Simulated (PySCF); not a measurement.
Bonds (- single, = double, # triple, : aromatic): C1#C2 1.217 Å, C2-Si3 1.833 Å, Si3-Ge4 2.381 Å. C1 carries H5; Si3 carries H6, H7; Ge4 carries H8, H9, H10.

Geometry: PBE0-D3(BJ)/def2-SVP; GIAO absolute shieldings from PySCF, gas phase, non-relativistic, averaged over equivalent atoms.

At PBE0/pcSseg-1 (129 basis functions, 10 s wall time on 1 thread of an Arm Neoverse V1, shared host):
```tsv
atoms	σ (ppm)
C1	76.5
C2	102.6
Si3	442.8
Ge4	1666.2
H6/H7	26.90
H8/H9/H10	27.67
H5	28.83
```

Question: Predict the values at KT3/pcSseg-2 on the same geometry.

Answer: 
| atoms | σ at KT3/pcSseg-2 | change |
| --- | --- | --- |
| C1 | 85.2 | +8.7 |
| C2 | 107.4 | +4.8 |
| Si3 | 446.3 | +3.5 |
| Ge4 | 1662.2 | -4.0 |
| H6/H7 | 26.96 | +0.06 |
| H8/H9/H10 | 27.87 | +0.20 |
| H5 | 28.90 | +0.07 |

The largest change is at C1 (terminal alkyne carbon). Cost: 262 basis functions, 38 s wall time on 1 thread of an Arm Neoverse V1, shared host.

Relativistic effects, spin–orbit coupling among them, are left out; they matter for Ge and for the light atoms bonded to it.
